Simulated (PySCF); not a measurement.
Field gradients from PBE0/pcSseg-1 densities (PySCF, non-relativistic) at GFN2-xTB geometries, isolated species, one conformer each; χzz is the principal value of largest magnitude, with Q(14N) = 0.02044 b, Q(17O) = −0.0256 b. Where η is near 1, a small change in the tensor can flip the sign of χzz. GFN2-xTB bond lengths can be off by several hundredths of an ångström, more for odd bonds, and the gradients follow them. A larger basis could move these couplings by a tenth or more.

These 14N couplings (χzz in MHz, η) are listed in rising order: (-5.169, 0.37); (-4.683, 0.01); (-4.424, 0.25); (-4.050, 0.28); (-3.625, 0.27); (-2.295, 0.41). Assign them to: N5 (silicon-bound nitrogen) in `[CH3:1][S:2][CH2:3][Si@H:4]([NH2:5])[C:6]#[N:7]`; the silicon-bound nitrogen of `C/C(=C\CN[SiH3])C(F)F`; N4 (three-coordinate ring nitrogen) in `[CH3:1][O:2][CH2:3][n+:4]1[cH:5][n:6][o:7][c:8]1[F:9]`; the nitrile nitrogen of `CCC/C=C/C(C#N)=C/[SiH3]`; N5 (pyrrole-type nitrogen) in `[CH3:1][c:2]1[cH:3][n:4][n:5]([CH2:6][C:7]([F:8])([F:9])[F:10])[n:11]1`; the amide nitrogen of `O=CC(=O)N/C=C\F`.

-5.169 MHz, η 0.37: the silicon-bound nitrogen of `C/C(=C\CN[SiH3])C(F)F`; -4.683 MHz, η 0.01: the nitrile nitrogen of `CCC/C=C/C(C#N)=C/[SiH3]`; -4.424 MHz, η 0.25: N5 (silicon-bound nitrogen) in `[CH3:1][S:2][CH2:3][Si@H:4]([NH2:5])[C:6]#[N:7]`; -4.050 MHz, η 0.28: N5 (pyrrole-type nitrogen) in `[CH3:1][c:2]1[cH:3][n:4][n:5]([CH2:6][C:7]([F:8])([F:9])[F:10])[n:11]1`; -3.625 MHz, η 0.27: the amide nitrogen of `O=CC(=O)N/C=C\F`; -2.295 MHz, η 0.41: N4 (three-coordinate ring nitrogen) in `[CH3:1][O:2][CH2:3][n+:4]1[cH:5][n:6][o:7][c:8]1[F:9]`.

Question: Rank these 17O sites by the size of the quadrupole coupling, smallest first.
A. O4 (amide oxygen) in `[O:1]=[CH:2][C:3](=[O:4])[NH:5]/[CH:6]=[CH:7]/[F:8]`
B. O2 (silyl ether oxygen) in `[CH3:1][O:2][SiH2:3]/[CH:4]=[C:5](/[SiH2:6][Cl:7])[C:8]([CH3:9])=[O:10]`
C. O2 (ether oxygen) in `[CH3:1][O:2][CH2:3][n+:4]1[cH:5][n:6][o:7][c:8]1[F:9]`
D. O8 (furan-type oxygen) in `[OH:1][CH2:2][c:3]1[n:4][cH:5][c:6]([F:7])[o:8]1`
E. O9 (carbonyl oxygen) in `[N:1]#[C:2][CH2:3][C@H:4]1[SiH2:5][O:6][SiH2:7][C:8]1=[O:9]`

Answer: D (8.520 MHz), A (9.864 MHz), B (10.47 MHz), E (12.14 MHz), C (12.95 MHz).

All sites together:

| nucleus | site | Vzz (au) | η | χzz (MHz) |
| --- | --- | --- | --- | --- |
| 14N | N5 (silicon-bound nitrogen) in [CH3:1][S:2][CH2:3][Si@H:4]([NH2:5])[C:6]#[N:7] | -0.921 | 0.25 | -4.424 |
| 14N | the silicon-bound nitrogen of C/C(=C\CN[SiH3])C(F)F | -1.076 | 0.37 | -5.169 |
| 14N | N4 (three-coordinate ring nitrogen) in [CH3:1][O:2][CH2:3][n+:4]1[cH:5][n:6][o:7][c:8]1[F:9] | -0.478 | 0.41 | -2.295 |
| 14N | the nitrile nitrogen of CCC/C=C/C(C#N)=C/[SiH3] | -0.975 | 0.01 | -4.683 |
| 14N | N5 (pyrrole-type nitrogen) in [CH3:1][c:2]1[cH:3][n:4][n:5]([CH2:6][C:7]([F:8])([F:9])[F:10])[n:11]1 | -0.843 | 0.28 | -4.050 |
| 14N | the amide nitrogen of O=CC(=O)N/C=C\F | -0.755 | 0.27 | -3.625 |
| 17O | O2 (silyl ether oxygen) in [CH3:1][O:2][SiH2:3]/[CH:4]=[C:5](/[SiH2:6][Cl:7])[C:8]([CH3:9])=[O:10] | 1.741 | 0.29 | -10.47 |
| 17O | O9 (carbonyl oxygen) in [N:1]#[C:2][CH2:3][C@H:4]1[SiH2:5][O:6][SiH2:7][C:8]1=[O:9] | -2.018 | 0.57 | 12.14 |
| 17O | O8 (furan-type oxygen) in [OH:1][CH2:2][c:3]1[n:4][cH:5][c:6]([F:7])[o:8]1 | 1.416 | 0.14 | -8.520 |
| 17O | O2 (ether oxygen) in [CH3:1][O:2][CH2:3][n+:4]1[cH:5][n:6][o:7][c:8]1[F:9] | -2.152 | 0.94 | 12.95 |
| 17O | O4 (amide oxygen) in [O:1]=[CH:2][C:3](=[O:4])[NH:5]/[CH:6]=[CH:7]/[F:8] | -1.640 | 0.10 | 9.864 |

Run times: 10 timed runs behind this (PBE0/pcSseg-1 NMR shielding; inputs of 12 to 23 atoms) took 19 s to 2.1 min of wall time each (median 38 s), on one thread of various Arm Neoverse and Intel Xeon processors. The hosts were shared with other jobs.
